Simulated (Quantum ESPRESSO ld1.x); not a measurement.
All-electron atom: Fr in [Rn] 7s1. All-electron calculation, non-relativistic Kohn-Sham, LDA (Slater exchange, VWN5 correlation), spin-unpolarised, spherical densities, point nucleus; relativity is left out, which matters for an element this heavy. Program: ld1.x of Quantum ESPRESSO 7.5.

Normalised radial functions P(r) = r R(r), r in bohr:

| r | 4d | 6p | 7s |
|---|---|---|---|
| 0.0009473 | 0.0000 | 0.0005 | 0.0065 |
| 0.001121 | 0.0000 | 0.0007 | 0.0076 |
| 0.001315 | 0.0000 | 0.0009 | 0.0087 |
| 0.001556 | 0.0001 | 0.0013 | 0.0101 |
| 0.00184 | 0.0001 | 0.0018 | 0.0116 |
| 0.002177 | 0.0002 | 0.0025 | 0.0133 |
| 0.002554 | 0.0003 | 0.0033 | 0.0151 |
| 0.003022 | 0.0005 | 0.0046 | 0.0171 |
| 0.003575 | 0.0008 | 0.0062 | 0.0192 |
| 0.004195 | 0.0013 | 0.0084 | 0.0212 |
| 0.004962 | 0.0020 | 0.0113 | 0.0232 |
| 0.00587 | 0.0033 | 0.0152 | 0.0250 |
| 0.006888 | 0.0051 | 0.0200 | 0.0264 |
| 0.008149 | 0.0082 | 0.0265 | 0.0271 |
| 0.009639 | 0.0130 | 0.0346 | 0.0269 |
| 0.0114 | 0.0204 | 0.0447 | 0.0253 |
| 0.01338 | 0.0312 | 0.0562 | 0.0222 |
| 0.01583 | 0.0482 | 0.0702 | 0.0169 |
| 0.01872 | 0.0735 | 0.0856 | 0.0095 |
| 0.02197 | 0.1083 | 0.1006 | 0.0003 |
| 0.02599 | 0.1601 | 0.1151 | -0.0111 |
| 0.03075 | 0.2317 | 0.1256 | -0.0231 |
| 0.03608 | 0.3222 | 0.1286 | -0.0338 |
| 0.04268 | 0.4428 | 0.1203 | -0.0417 |
| 0.05049 | 0.5880 | 0.0965 | -0.0437 |
| 0.05973 | 0.7490 | 0.0547 | -0.0372 |
| 0.07009 | 0.8993 | -0.0006 | -0.0221 |
| 0.08292 | 1.0233 | -0.0684 | 0.0019 |
| 0.09809 | 1.0700 | -0.1328 | 0.0297 |
| 0.1151 | 0.9980 | -0.1735 | 0.0521 |
| 0.1362 | 0.7615 | -0.1749 | 0.0621 |
| 0.1611 | 0.3479 | -0.1210 | 0.0505 |
| 0.189 | -0.1804 | -0.0215 | 0.0184 |
| 0.2236 | -0.7932 | 0.1083 | -0.0286 |
| 0.2645 | -1.3421 | 0.2182 | -0.0710 |
| 0.3129 | -1.7012 | 0.2569 | -0.0872 |
| 0.3672 | -1.7957 | 0.1977 | -0.0658 |
| 0.4343 | -1.6377 | 0.0410 | -0.0077 |
| 0.5138 | -1.2944 | -0.1623 | 0.0648 |
| 0.603 | -0.9042 | -0.3262 | 0.1167 |
| 0.7133 | -0.5342 | -0.3919 | 0.1245 |
| 0.8437 | -0.2670 | -0.3074 | 0.0735 |
| 0.9901 | -0.1161 | -0.0991 | -0.0162 |
| 1.171 | -0.0395 | 0.1936 | -0.1199 |
| 1.386 | -0.0106 | 0.4789 | -0.1933 |
| 1.639 | -0.0022 | 0.6830 | -0.2060 |
| 1.923 | -0.0004 | 0.7655 | -0.1524 |
| 2.275 | 0.0000 | 0.7345 | -0.0378 |
| 2.691 | 0.0000 | 0.6148 | 0.1095 |
| 3.158 | 0.0000 | 0.4618 | 0.2497 |
| 3.736 | 0.0000 | 0.3030 | 0.3689 |
| 4.42 | 0.0000 | 0.1750 | 0.4410 |
| 5.187 | 0.0000 | 0.0915 | 0.4601 |
| 6.136 | 0.0000 | 0.0400 | 0.4301 |
| 7.258 | 0.0000 | 0.0147 | 0.3586 |
| 8.586 | 0.0000 | 0.0044 | 0.2641 |
| 10.08 | 0.0000 | 0.0011 | 0.1735 |
| 11.92 | 0.0000 | 0.0002 | 0.0959 |
| 14.1 | 0.0000 | 0.0000 | 0.0447 |
| 16.55 | 0.0000 | 0.0000 | 0.0181 |
| 19.57 | 0.0000 | 0.0000 | 0.0057 |

4d: eigenvalue -566.34 eV, 1 radial node at r = 0.180 bohr, <r> = 0.395 bohr, 90 % of the charge inside 0.584 bohr. 6p: eigenvalue -12.686 eV, 4 radial nodes at r = 0.0700, 0.195, 0.450, 1.05 bohr, <r> = 2.31 bohr, 90 % of the charge inside 3.38 bohr. 7s: eigenvalue -2.073 eV, 6 radial nodes at r = 0.0221, 0.0819, 0.202, 0.442, 0.965, 2.38 bohr, <r> = 6.00 bohr, 90 % of the charge inside 8.85 bohr.

Run time: the run behind this took 1.4 s of wall time on one thread (processor not recorded).
